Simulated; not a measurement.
Reactions of CH5ClFNOSi (`CO[Si](N)(F)Cl`).

Isolated molecules relaxed with PBE0-D4/def2-TZVP; ΔE leaves out vibrations. CCSD(T)/CBS is the MP2 limit (def2-TZVPP, def2-QZVPP) plus CCSD(T) − MP2 in def2-TZVPP, frozen cores. This one scheme is used for every species. Triplets are unrestricted, without spin–orbit coupling. One conformer a species, not always the lowest.

**Question.** Order these by ΔE at CCSD(T)/CBS, lowest first. (Best estimate.)
A. `CO[Si](N)(F)Cl` + H₂O → `N[Si](O)(F)Cl` + CH₃OH
B. `CO[Si](N)(F)Cl` + H₂ → `CO[SiH](N)Cl` + H–F
C. `CO[Si](N)(F)Cl` → `[CH2]` (triplet) + `N[Si](O)(F)Cl`
D. `CO[Si](N)(F)Cl` + CH₄ → `CO[Si](C)(N)Cl` + H–F
E. `CO[Si](N)(F)Cl` + `C=C` → `C=C[Si](N)(F)OC` + HCl
F. `CO[Si](N)(F)Cl` + H₂ → `CO[SiH](N)F` + HCl
G. `CO[Si](N)(F)Cl` + SiH₄ → `CO[Si](N)([SiH3])Cl` + H–F

**Answer.** A (+5.8 kJ/mol), F (+89.0 kJ/mol), E (+99.1 kJ/mol), B (+136.1 kJ/mol), D (+147.7 kJ/mol), G (+158.0 kJ/mol), C (+380.6 kJ/mol).

Largest T1 diagnostic: 0.011, for `CO[Si](N)([SiH3])Cl`.

Wall times of runs on species here: MP2/def2-QZVPP single point (7 runs), 3.6 to 24 s each. They ran on 2 to 4 threads of various AMD EPYC and Arm Neoverse processors (where recorded), plus one NVIDIA H100 GPU for 3 of the runs. Some shared hosts and GPUs; development build.
